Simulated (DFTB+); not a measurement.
DFTB+ input (SCC-DFTB): The folder sk holds the Slater-Koster set scc that CP2K ships.

```
Geometry = xyzFormat {
13

C      2.37670200    -0.18829300     0.16092700
C      1.05012300    -0.33861500     0.17864000
C      0.11737300     0.67394500    -0.27970900
C     -1.21880800     0.58815600    -0.28949500
C     -2.06072500    -0.56036000     0.16512400
H      3.04138900    -0.96627300     0.51130400
H      2.83644400     0.72204200    -0.20654400
H      0.63861600    -1.26826400     0.55589900
H      0.56936000     1.58966100    -0.64971200
H     -1.76985100     1.44349400    -0.66853700
H     -2.74261500    -0.24588200     0.96087000
H     -2.68713200    -0.92581300    -0.65410800
H     -1.47420400    -1.39796000     0.53791700
}
Hamiltonian = DFTB {
  SCC = Yes
  SCCTolerance = 1e-8
  MaxSCCIterations = 300
  Charge = 0
  SlaterKosterFiles = Type2FileNames {
    Prefix = "sk/"
    Separator = ""
    Suffix = ".spl"
    LowerCaseTypeName = Yes
  }
  MaxAngularMomentum {
    C = "p"
    H = "s"
  }
  Filling = Fermi { Temperature [K] = 0 }
}
ParserOptions { ParserVersion = 14 }
```

From the output:

```
    2   1   0       1.20492563
    2   2   1       2.83281993
    3   1   0       1.20681615
    3   2   1       2.87336142
    4   1   0       1.21917065
    4   2   1       2.85421275
    5   1   0       1.24504897
    5   2   1       2.91670047
    6   1   0       0.92094924
    7   1   0       0.91980982
    8   1   0       0.93259748
    9   1   0       0.93352342
   10   1   0       0.93531792
   11   1   0       0.93480449
   12   1   0       0.93480454
   13   1   0       0.93581540

Orbital populations (up)
 Atom Sh.   l   m       Population  Label
    1   1   0   0       1.25966407  s
    1   2   1  -1       0.96648707  p_y
    1   2   1   0       1.02356064  p_z
    1   2   1   1       0.94960994  p_x
    2   1   0   0       1.20492563  s
    2   2   1  -1       0.93958790  p_y
    2   2   1   0       0.96883582  p_z
    2   2   1   1       0.92439621  p_x
    3   1   0   0       1.20681615  s
    3   2   1  -1       0.94882127  p_y
    3   2   1   0       1.00681206  p_z
    3   2   1   1       0.91772809  p_x
    4   1   0   0       1.21917065  s
    4   2   1  -1       0.94017117  p_y
    4   2   1   0       0.98700416  p_z
    4   2   1   1       0.92703743  p_x
    5   1   0   0       1.24504897  s
    5   2   1  -1       0.96428741  p_y
    5   2   1   0       0.97599219  p_z
    5   2   1   1       0.97642086  p_x
    6   1   0   0       0.92094924  s
    7   1   0   0       0.91980982  s
    8   1   0   0       0.93259748  s
    9   1   0   0       0.93352342  s
   10   1   0   0       0.93531792  s
   11   1   0   0       0.93480449  s
   12   1   0   0       0.93480454  s
   13   1   0   0       0.93581540  s

Fermi level:                        -0.1466911840 H           -3.9917 eV
Band energy:                       -11.3349511437 H         -308.4397 eV
TS:                                  0.0000000000 H            0.0000 eV
Band free energy (E-TS):           -11.3349511437 H         -308.4397 eV
Extrapolated E(0K):                -11.3349511437 H         -308.4397 eV
Input / Output electrons (q):     28.0000000000     28.0000000000

Energy H0:                         -11.8451988101 H         -322.3243 eV
Energy SCC:                          0.0048285458 H            0.1314 eV
Total Electronic energy:           -11.8403702643 H         -322.1929 eV
Repulsive energy:                    0.2801921885 H            7.6244 eV
Total energy:                      -11.5601780758 H         -314.5685 eV
Extrapolated to 0:                 -11.5601780758 H         -314.5685 eV
Total Mermin free energy:          -11.5601780758 H         -314.5685 eV
Force related energy:              -11.5601780758 H         -314.5685 eV

Non-constrained calculation

SCC converged

Dipole moment:   -0.21606455   -0.05156604    0.01428705 au
Dipole moment:   -0.54918135   -0.13106782    0.03631406 Debye
```

The geometry given is a B3LYP-D3(BJ)/def2-TZVP minimum.
